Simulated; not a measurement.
The mendelevium ion Md3+, 98 electrons, occupied as [Xe] 4f14 5d10 5f(up 6.5, down 6.5) 6p6 6s(up 1, down 0) (fractional occupations, a model configuration). Calculated with a radial shooting solver on a logarithmic mesh with Libxc functionals: scalar-relativistic Kohn-Sham, r2SCAN, spin-polarised, spherical densities, finite nucleus; meta-GGA in the generalised Kohn-Sham scheme; Fermi nuclear charge, rms radius 5.89 fm (estimated from 0.836 A^(1/3) + 0.57 fm).

Local quantities along the radius. ELF = 1/(1 + alpha^2) is the electron localisation function; alpha = (tau - tau_W)/tau_unif compares the Pauli kinetic energy density with that of the uniform gas (summed over spins). tau is taken from the large components.

| r (bohr) | ELF | alpha |
|---|---|---|
| 0.001188 | 1.000 | 0.02190 |
| 0.001383 | 0.999 | 0.02444 |
| 0.001597 | 0.999 | 0.02742 |
| 0.001845 | 0.999 | 0.03115 |
| 0.00213 | 0.999 | 0.03589 |
| 0.00248 | 0.998 | 0.04238 |
| 0.002864 | 0.997 | 0.05052 |
| 0.003308 | 0.996 | 0.06143 |
| 0.00382 | 0.994 | 0.07638 |
| 0.004447 | 0.990 | 0.09872 |
| 0.005136 | 0.984 | 0.1294 |
| 0.005931 | 0.970 | 0.1744 |
| 0.00685 | 0.945 | 0.2417 |
| 0.007975 | 0.891 | 0.3503 |
| 0.00921 | 0.796 | 0.5055 |
| 0.01064 | 0.655 | 0.7261 |
| 0.01228 | 0.498 | 1.004 |
| 0.01419 | 0.382 | 1.272 |
| 0.01651 | 0.335 | 1.408 |
| 0.01907 | 0.367 | 1.313 |
| 0.02203 | 0.465 | 1.073 |
| 0.02544 | 0.593 | 0.8281 |
| 0.02961 | 0.701 | 0.6525 |
| 0.0342 | 0.747 | 0.5818 |
| 0.0395 | 0.730 | 0.6080 |
| 0.04562 | 0.640 | 0.7507 |
| 0.0531 | 0.479 | 1.042 |
| 0.06133 | 0.363 | 1.324 |
| 0.07083 | 0.367 | 1.314 |
| 0.0818 | 0.488 | 1.024 |
| 0.09523 | 0.641 | 0.7484 |
| 0.11 | 0.701 | 0.6534 |
| 0.127 | 0.643 | 0.7446 |
| 0.1467 | 0.467 | 1.069 |
| 0.1708 | 0.324 | 1.446 |
| 0.1972 | 0.390 | 1.251 |
| 0.2278 | 0.584 | 0.8437 |
| 0.263 | 0.703 | 0.6495 |
| 0.3038 | 0.692 | 0.6672 |
| 0.3536 | 0.528 | 0.9449 |
| 0.4084 | 0.320 | 1.456 |
| 0.4717 | 0.311 | 1.489 |
| 0.5447 | 0.510 | 0.9793 |
| 0.6341 | 0.647 | 0.7393 |
| 0.7323 | 0.621 | 0.7805 |
| 0.8458 | 0.523 | 0.9553 |
| 0.9768 | 0.438 | 1.134 |
| 1.137 | 0.423 | 1.168 |
| 1.313 | 0.461 | 1.081 |
| 1.517 | 0.489 | 1.023 |
| 1.752 | 0.458 | 1.087 |
| 2.039 | 0.347 | 1.372 |
| 2.355 | 0.194 | 2.035 |
| 2.72 | 0.071 | 3.605 |
| 3.141 | 0.017 | 7.689 |
| 3.656 | 0.002 | 21.13 |
| 4.223 | 0.000 | 67.55 |
| 4.877 | 0.000 | 261.4 |

On this mesh the ELF has minima near r = 0.017, 0.061, 0.17, 0.47, 1.1 bohr, which separate the shells, and maxima near 0.034 (0.75), 0.11 (0.70), 0.26 (0.70), 0.63 (0.65), 1.5 (0.49).

Timing: the calculation behind this took 0.42 s of wall time on one thread of Arm Neoverse N1. The host was shared with other jobs.
